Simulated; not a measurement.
CH₆BClSi, SMILES `BC([SiH3])Cl`. Charge 0, multiplicity 1.

```xyz
10

B    -1.0478    0.2714    1.0889
C    -0.5006    0.5318   -0.3146
Si    0.9903   -0.6517   -0.5206
Cl    0.1194    2.1766   -0.6556
H    -0.8116    1.0010    2.0023
H    -1.6565   -0.7449    1.2644
H    -1.1838    0.2498   -1.1210
H     1.5874   -0.3823   -1.8492
H     0.5214   -2.0594   -0.4454
H     1.9817   -0.3924    0.5509
```

Q: What are the harmonic wavenumbers in cm⁻¹ at PBE0-D4/def2-TZVP (finite differences of forces, unscaled)? (An estimate is asked.)

A: The calculation gave: 108, 176, 190, 288, 357, 541, 587, 654, 707, 865, 911, 938, 943, 965, 1038, 1056, 1188, 1256, 2231, 2250, 2257, 2587, 2683, 3090.

Q: Is this a minimum?

A: Yes, all 24 modes are real.

Q: Give the ideal-gas thermochemistry at 298.15 K and 1 bar (rigid rotor, harmonic oscillator; point group C1, symmetry number 1).

A: Zero-point energy 166.7 kJ/mol; H(298) − E = 186.1 kJ/mol; entropy 330.6 J/(mol·K), of which translation 165.3, rotation 110.5, vibration 54.8; G(298) − E = 87.6 kJ/mol.

Q: And at 400, 500, 600, 800 and 1000 K?

A: 
```csv
T (K),H − E (kJ/mol),S (J/mol/K),G − E (kJ/mol)
400,197.6,363.5,52.2
500,210.8,392.8,14.4
600,225.4,419.4,-26.3
800,258.1,466.3,-114.9
1000,294.1,506.5,-212.3
```

Wall-clock times of runs on this molecule (10 atoms): PBE0-D4/def2-TZVP relaxation, 69 s; PBE0-D4/def2-TZVP vibrational analysis, 4.4 min. They ran on 2 threads of Intel Xeon Platinum 8259CL. The hosts were shared, and the program was a development build.
